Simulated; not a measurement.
Cost and result for the atomization energy of CH5AlClNOSi (`[SiH3][NH][Al]1[O][CH]1Cl`) (11 atoms, 11 bonds).

```json
{"atom": "Si1", "x (Å)": "-0.272", "y (Å)": "-0.628", "z (Å)": "2.184"}
{"atom": "N2", "x (Å)": "-0.956", "y (Å)": "-0.348", "z (Å)": "0.612"}
{"atom": "Al3", "x (Å)": "-0.129", "y (Å)": "0.298", "z (Å)": "-0.799"}
{"atom": "O4", "x (Å)": "1.399", "y (Å)": "0.893", "z (Å)": "-1.293"}
{"atom": "C5", "x (Å)": "0.534", "y (Å)": "0.889", "z (Å)": "-2.453"}
{"atom": "Cl6", "x (Å)": "1.053", "y (Å)": "-0.266", "z (Å)": "-3.713"}
{"atom": "H7", "x (Å)": "1.144", "y (Å)": "-0.190", "z (Å)": "2.099"}
{"atom": "H8", "x (Å)": "-0.979", "y (Å)": "0.155", "z (Å)": "3.231"}
{"atom": "H9", "x (Å)": "-0.334", "y (Å)": "-2.065", "z (Å)": "2.559"}
{"atom": "H10", "x (Å)": "-1.930", "y (Å)": "-0.599", "z (Å)": "0.508"}
{"atom": "H11", "x (Å)": "0.469", "y (Å)": "1.860", "z (Å)": "-2.936"}
```

The species carries charge 0 and has multiplicity 1. Geometry: relaxed with PBE0-D4/def2-TZVP. It is one conformer, not always the lowest. Program: an electronic-structure code. All runs use 4 threads of an Intel Xeon 6975P-C on a shared host. Times are those of one run each, without the atoms' runs, and a repeat can differ threefold. Electronic energies, without spin–orbit coupling; frozen cores. CCSD(T)/CBS adds CCSD(T) − MP2 in def2-TZVPP to the MP2 limit, and its time is that of the two runs behind it. T1 = 0.014. HSE06 is the plane-wave form, built on full-range PBE exchange.

CCSD(T)/CBS is a level of theory with its own doubt, some kJ/mol a heavy atom from the limit and from the frozen cores, so smaller differences don't rank the functionals.

```tsv
level	functions	wall time
revPBE-D4/def2-TZVPP	289	1.4 s
BLYP-D4/def2-TZVPP	289	1.4 s
PBE0-D4/def2-TZVPP	289	2.5 s
HSE06-D4/def2-TZVPP	289	2.8 s
CAM-B3LYP-D4/def2-TZVPP	289	2.9 s
r2SCAN-D4/def2-TZVPP (with forces)	289	3 s
CCSD(T)/def2-SVP	121	3.6 s
PBE-QIDH/def2-TZVPP	289	4.1 s
B2PLYP/def2-TZVPP	289	4.2 s
ωB97M-V/def2-TZVPP (with forces)	289	8 s
MP2/def2-QZVPP	531	16 s
CCSD(T)/def2-TZVPP	289	70 s
CCSD(T)/CBS(def2)	–	86 s
```

(1) What atomization energy does each give, and how far from CCSD(T)/CBS? (Estimate.)

Results:

(1) The program gave:
```json
{"level": "revPBE-D4/def2-TZVPP", "atomization (kJ/mol)": "3689.7", "difference from CCSD(T)/CBS": "-37.8", "per bond": "-3.4"}
{"level": "BLYP-D4/def2-TZVPP", "atomization (kJ/mol)": "3717.2", "difference from CCSD(T)/CBS": "-10.3", "per bond": "-0.9"}
{"level": "PBE0-D4/def2-TZVPP", "atomization (kJ/mol)": "3702.7", "difference from CCSD(T)/CBS": "-24.8", "per bond": "-2.3"}
{"level": "HSE06-D4/def2-TZVPP", "atomization (kJ/mol)": "3706.3", "difference from CCSD(T)/CBS": "-21.2", "per bond": "-1.9"}
{"level": "CAM-B3LYP-D4/def2-TZVPP", "atomization (kJ/mol)": "3726.7", "difference from CCSD(T)/CBS": "-0.8", "per bond": "-0.1"}
{"level": "r2SCAN-D4/def2-TZVPP (with forces)", "atomization (kJ/mol)": "3734.7", "difference from CCSD(T)/CBS": "7.2", "per bond": "0.7"}
{"level": "CCSD(T)/def2-SVP", "atomization (kJ/mol)": "3423.3", "difference from CCSD(T)/CBS": "-304.2", "per bond": "-27.7"}
{"level": "PBE-QIDH/def2-TZVPP", "atomization (kJ/mol)": "3676.6", "difference from CCSD(T)/CBS": "-50.9", "per bond": "-4.6"}
{"level": "B2PLYP/def2-TZVPP", "atomization (kJ/mol)": "3669.6", "difference from CCSD(T)/CBS": "-57.9", "per bond": "-5.3"}
{"level": "ωB97M-V/def2-TZVPP (with forces)", "atomization (kJ/mol)": "3737.5", "difference from CCSD(T)/CBS": "10.0", "per bond": "0.9"}
{"level": "MP2/def2-QZVPP", "atomization (kJ/mol)": "3772.2", "difference from CCSD(T)/CBS": "44.7", "per bond": "4.1"}
{"level": "CCSD(T)/def2-TZVPP", "atomization (kJ/mol)": "3598.0", "difference from CCSD(T)/CBS": "-129.5", "per bond": "-11.8"}
{"level": "CCSD(T)/CBS(def2)", "atomization (kJ/mol)": "3727.5", "difference from CCSD(T)/CBS": "0.0", "per bond": "0.0"}
```

The D4 term adds +42.4 kJ/mol with B3LYP and +22.3 kJ/mol with PBE0; it sums over pairs of atoms, weighted by their polarisabilities, and B3LYP, whose exchange is more repulsive, gets the larger term. From BLYP to BHLYP (50 % exact exchange), in def2-TZVPP and without D4, the atomization energy moves by −122.7 kJ/mol: exact exchange takes away binding that semilocal exchange gives to molecules. At CCSD(T), def2-SVP lies −304.2 kJ/mol from the extrapolated value and def2-TZVPP −129.5 kJ/mol: correlation converges slowly with the basis, and small sets miss more of it in the bonded molecule than in its fragments.

B3LYP here is the variant with VWN-RPA as its local correlation; programs differ in this.
